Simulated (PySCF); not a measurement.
C2H10BNO2Si (SMILES N[SiH2]CCB(O)O), singlet, at a GFN2-xTB geometry.

Here is a job for PySCF.
```python
from pyscf import gto, scf, mcscf, mp
import numpy

mol = gto.Mole()
mol.atom = '''
    Si    2.091949    0.529011    0.248954
    N     3.294036   -0.377452   -0.591557
    C     0.427278   -0.278369   -0.180246
    C    -0.765164    0.505519    0.378412
    B    -2.210249   -0.131783    0.047206
    O    -3.355210    0.434242    0.501074
    O    -2.365699   -1.251908   -0.690594
    H     2.233722    0.569165    1.716811
    H     2.194915    1.888751   -0.285055
    H     3.268561   -1.383706   -0.552072
    H     4.249070   -0.062963   -0.544572
    H     0.330563   -0.352493   -1.265678
    H     0.394576   -1.298958    0.210392
    H    -0.649420    0.597405    1.462584
    H    -0.723841    1.527692   -0.009414
    H    -3.247613    1.227420    1.022495
    H    -1.550237   -1.638954   -1.008809
'''
mol.basis = 'sto-3g'
mol.charge = 0
mol.spin = 0
mol.verbose = 4
mol.build()

mf = scf.RHF(mol)
mf.kernel()
mc = mcscf.CASSCF(mf, 4, 2)
mc.fix_spin_(ss=0.0)
noons, natorbs = mcscf.addons.make_natural_orbitals(mp.MP2(mf).run())
mc.kernel(natorbs)
occ = numpy.linalg.eigvalsh(mc.fcisolver.make_rdm1(mc.ci, mc.ncas, mc.nelecas))[::-1]
ss = mc.fcisolver.spin_square(mc.ci, mc.ncas, mc.nelecas)[0]
print('natural occupations', occ.round(4), ' <S^2>', round(ss, 4))
```

**Question.** What does this run give for the SCF-reference dipole moment, total energy, SCF-reference HOMO energy, SCF-reference Mulliken (on the basis functions themselves) charges in atom order, natural occupations of the active orbitals, number of basis functions?

**Answer.** 
The SCF-reference dipole moment is 2.72 D. The total energy comes out as -592.1861 Eh. The SCF-reference HOMO energy comes out as -8.18 eV. The SCF-reference Mulliken (on the basis functions themselves) charges in atom order is Si1 0.89, N2 -0.62, C3 -0.29, C4 -0.23, B5 0.51, O6 -0.39, O7 -0.39, H8 -0.18, H9 -0.17, H10 0.15, H11 0.15, H12 0.04, H13 0.03, H14 0.04, H15 0.04, H16 0.21, H17 0.22 and the natural occupations of the active orbitals is 1.98, 0.02, 0.00, 0.00. The number of basis functions comes out as 49.
